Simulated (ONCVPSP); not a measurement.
**Potentials for Am compared**

Generated with ld1.x 7.5 (TM, RRKJ, ultrasoft, PAW), atompaw 4.2 or ONCVPSP 4.0.1. The cutoff is in Ry: for ld1.x and atompaw files where the sum of valence levels is converged to 10 mRy in a Bessel basis, for ONCV files where the hardest occupied wave has 1 mHa per electron of residual kinetic energy. The error is the largest all-electron minus pseudo excitation energy over each file’s own test configurations (ionisations up to +4, promotions, holes and added fractions of an electron), all of which were solved. The labels leave out finer settings (local radius, basis sizes, second energies), which also bear on the numbers. Spin-polarised tests are not counted. The rows are a selection from randomly drawn settings: files with unsolved tests, undetermined cutoffs or missed reference levels are left out.

A true bound ghost makes a file unfit for plane-wave use even where its test errors are small: the radial tests pick states by their node count and pass the ghost by.

| potential | cutoff (Ry) | largest error (meV) | bound ghosts |
| --- | --- | --- | --- |
| ONCV, LDA (Perdew-Zunger), fully relativistic, rc 2.20/2.90/3.95 (spd), local smoothed, core correction yes, reference 6s2 6p6 6d1 7s0.5, qcut 4.5/4.7/4.4, projectors 2/2/2 | 18 | -18 | none |
| ONCV, LDA (Perdew-Zunger), fully relativistic, rc 1.80/2.55/2.35/1.75 (spdf), local smoothed, core correction no, reference 5f7 6s2 6p6 7s0.5, qcut 5.6/6/4.7/8.6, projectors 2/2/2/2 | 71 | +5.2 | none |
| ONCV, PBE, scalar-relativistic, rc 2.20/1.85/3.72/1.50 (spdf), local smoothed, core correction no, reference 5f6.5 6s2 6p6 6d0.5 7s2, qcut 6.6/4.4/3.6/9.3, projectors 2/1/1/1 | 78 | +12 | s, p |

Task: Fill in the row for Am: ONCV, PBE, scalar-relativistic, rc 2.00/3.30/2.50 (spd), local smoothed, core correction yes, reference 6s2 6p6 7s1.5 7p0.5, qcut 5.5/3.5/3.8, projectors 2/3/2.

Result: cutoff 24 Ry, largest error -64 meV, bound ghosts: none.

Task: Fill in the row for Am: ONCV, PBE, fully relativistic, rc 2.50/1.85/4.00/1.15 (spdf), local smoothed, core correction yes, reference 5f6 6s2 6p6 6d1 7s2, qcut 4.4/4.6/4.5/9.3, projectors 2/2/2/2.

Result: cutoff 442 Ry, largest error -52 meV, bound ghosts: s, d3/2.

Task: Fill in the row for Am: ONCV, PBEsol, scalar-relativistic, rc 2.00/2.60/2.10 (spd), local smoothed, core correction yes, reference 6s2 6p6 7s2, qcut 5.7/4.9/3.9, projectors 2/2/2.

Result: cutoff 27 Ry, largest error -650 meV, bound ghosts: none.

Run times: 6 timed runs behind this needed 4.7 to 11 s of wall time each (median 7.1 s), on one thread (processor not recorded).
